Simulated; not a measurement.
Reactions of CH6Cl2SSi2, SMILES `C[SiH](Cl)S[SiH2]Cl`.

Computed with an electronic-structure code on PBE0-D4/def2-TZVP structures; ΔE is electronic, products minus reactants. CBS: MP2 limit from def2 TZ/QZ plus the TZ coupled-cluster correction, frozen cores. This one scheme is used for every species. DFT in def2-TZVPP. def2 core potentials past Kr. For As, Se, W outer-core shells are correlated without core-valence functions, which leaves a few kJ/mol of doubt a bond. Scalar relativity is left out up to krypton. One conformer a species, not always the lowest.

| reaction | B2PLYP (eV) | PBE-D4 (eV) |
| --- | --- | --- |
| `C[SiH](Cl)S[SiH2]Cl` + `CC(F)=[Se]` → `C[SiH](C)S[SiH2]Cl` + `FC(Cl)=[Se]` | 1.48 | 1.32 |
| `C[SiH](Cl)S[SiH2]Cl` + `[O]=[W]([F])(=[S])[Cl]` → `Cl[SiH2]S[SiH](Cl)Cl` + `[CH3][W](=[O])([F])=[S]` | 0.48 | 0.45 |
| `C[SiH](Cl)S[SiH2]Cl` + `C[SiH2][Si](F)(F)F` → `F[Si](F)(F)[SiH2]Cl` + `C[SiH2]S[SiH](C)Cl` | 0.10 | 0.10 |
| `C[SiH](Cl)S[SiH2]Cl` + `NC[SiH3]` → `[SiH3]CN[SiH2]Cl` + `C[SiH](S)Cl` | -0.04 | 0.08 |
| `C[SiH](Cl)S[SiH2]Cl` + `O[SiH](F)S` → `O[SiH](F)S[SiH2]Cl` + `C[SiH](S)Cl` | 0.01 | 0.02 |
| `C[SiH](Cl)S[SiH2]Cl` + `CS[SiH3]` → `[SiH3]SC[SiH2]Cl` + `C[SiH](S)Cl` | 0.74 | 0.76 |
| `C[SiH](Cl)S[SiH2]Cl` + `CO[SiH2]S` → `CO[SiH2]S[SiH2]Cl` + `C[SiH](S)Cl` | -0.01 | -0.03 |
| `C[SiH](Cl)S[SiH2]Cl` + `C[SiH2][SiH](O)O` → `C[SiH2][SiH](C)Cl` + `O[SiH](O)S[SiH2]Cl` | -0.19 | -0.19 |
| `C[SiH](Cl)S[SiH2]Cl` + `C1[SiH2][AsH]1` → `C[As]1C[SiH2]1` + `Cl[SiH2]S[SiH2]Cl` | 0.45 | 0.46 |
| `C[SiH](Cl)S[SiH2]Cl` + `BN[SiH2][SiH3]` → `BN([SiH2][SiH3])[SiH2]Cl` + `C[SiH](S)Cl` | 0.14 | 0.24 |

Question: Give the CCSD(T)/CBS values in the same order. (An estimate is asked.)

Answer: Computed: 1.50, 0.39, 0.08, 0.02, 0.03, 0.74, -0.02, -0.18, 0.46, 0.12 eV.

Largest T1 diagnostic: 0.023, for `[CH3][W](=[O])([F])=[S]`.

Wall-clock times of runs on species here (4 to 15 atoms): PBE-D4/def2-TZVPP single point (27 runs), 1 to 11 s each on 2 to 4 threads, plus one NVIDIA H100 GPU for 9 of the runs; PBE0-D4/def2-TZVP vibrational analysis (13 runs), 33 s to 4.8 min each on 2 to 4 threads, plus one NVIDIA H100 GPU for 2 of the runs. They ran on various AMD EPYC, Arm Neoverse and Intel Xeon processors (where recorded). Some hosts and some GPUs were shared with other jobs. The program was a development build.
